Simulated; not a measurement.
Reactions of C₂H₉AlSi, SMILES `C[CH2][AlH][SiH3]`.

Gas-phase electronic energies from the program, PBE0-D4/def2-TZVP geometries. CCSD(T)/CBS adds triple-zeta CCSD(T) − MP2 to the extrapolated MP2 energy (def2 sets, frozen cores). This one scheme is used for every species. def2 core potentials past Kr. For Br, Ge, In, Se, Sn outer-core shells are correlated without core-valence functions, which leaves a few kJ/mol of doubt a bond. Scalar relativity is left out up to krypton. Each species was taken in one conformer, which may not be the lowest.

**Question.** Order these by ΔE at CCSD(T)/CBS, lowest first. (Estimate.)
A. `C[CH2][AlH][SiH3]` + `[AlH2][SH]` → `[AlH2][S][SiH3]` + `C[CH2][AlH2]`
B. `C[CH2][AlH][SiH3]` + `BN(C)CC` → `BN([SiH3])CC` + `C[CH2][AlH][CH3]`
C. `C[CH2][AlH][SiH3]` + `C#C[SiH2]O` → `C#C[SiH2][AlH][SiH3]` + `CCO`
D. `C[CH2][AlH][SiH3]` + `F[CH]([SiH3])[SnH3]` → `F[CH]([SiH3])[AlH][SiH3]` + `C[CH2][SnH3]`
E. `C[CH2][AlH][SiH3]` + `[SiH3]S` → `[SiH3][AlH][S][SiH3]` + `CC`
F. `C[CH2][AlH][SiH3]` + `[Se]=CBr` → `C[CH2][AlH][Br]` + `[SiH3]C=[Se]`
G. `C[CH2][AlH][SiH3]` + `[OH][InH2]` → `CC[O][InH2]` + `[AlH2][SiH3]`
H. `C[CH2][AlH][SiH3]` + `O[CH2][GeH3]` → `C[CH2][AlH2]` + `O[CH]([SiH3])[GeH3]`

**Answer.** F (-2.22 eV), E (-1.53 eV), B (-1.02 eV), A (-0.54 eV), D (-0.08 eV), H (+0.19 eV), G (+0.82 eV), C (+1.49 eV).

Largest T1 diagnostic: 0.017, for `[OH][InH2]`.

Wall times of runs on species here (4 to 15 atoms): PBE0-D4/def2-TZVP relaxation (24 runs), 2.7 s to 3.1 min each; PBE0-D4/def2-TZVP vibrational analysis (21 runs), 20 s to 17 min each. They ran on 2 to 4 threads of various AMD EPYC, Arm Neoverse and Intel Xeon processors (where recorded). Some hosts were shared, and the program was a development build.
